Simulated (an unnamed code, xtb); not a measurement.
One start relaxed at several levels (xtb for GFN2-xTB, else the unnamed code in def2-TZVP; the unnamed code runs unrestricted): Cl2GeH (intended: SMILES [Cl][GeH][Cl]), all coordinates scaled by 0.88.

```xyz
4

Cl     1.4195    -0.9197     0.0317
Ge     0.1526     0.4754     0.2725
Cl    -1.4413    -0.4245     0.7821
H     -0.1308     0.8688    -1.0863
```
Charge 0, spin multiplicity 2.

Bonds are judged by distance (1.2 times the sum of covalent radii, 1.32 for bridging hydrogen, 1.5 where pieces are held stiffly; atoms across a flat four-ring of two O, N, S or halogen bridges, and doubly bridged s-block atoms, are not joined).

The multiplicity alone is fixed; the levels may sit in different spatial states.

| level | first stationary point | lowering from it (kcal/mol) | final structure | point group | Cl–Ge bonds (Å) | Ge–H bonds (Å) | lowest mode (cm⁻¹) | rough cost (core-s, shared machine) |
|---|---|---|---|---|---|---|---|---|
| GFN2-xTB | minimum | 0.0 | same bonds | Cs | 2.158 | 1.642 | 125 | - |
| PBE | minimum | 0.0 | same bonds | Cs | 2.178 | 1.575 | 132 | 40 |
| PBE0 | minimum | 0.0 | same bonds | Cs | ___ | ___ | ___ | 80 |

Problem. Estimate the withheld PBE0 entries.

Solution. 
- PBE0, Cl–Ge bonds (Å): 2.151
- PBE0, Ge–H bonds (Å): 1.555
- PBE0, lowest mode (cm⁻¹): 140

GFN2-xTB: This xTB method has no spin polarisation; the multiplicity only sets the occupations.
PBE, PBE0: At the end point <S²> = 0.75.
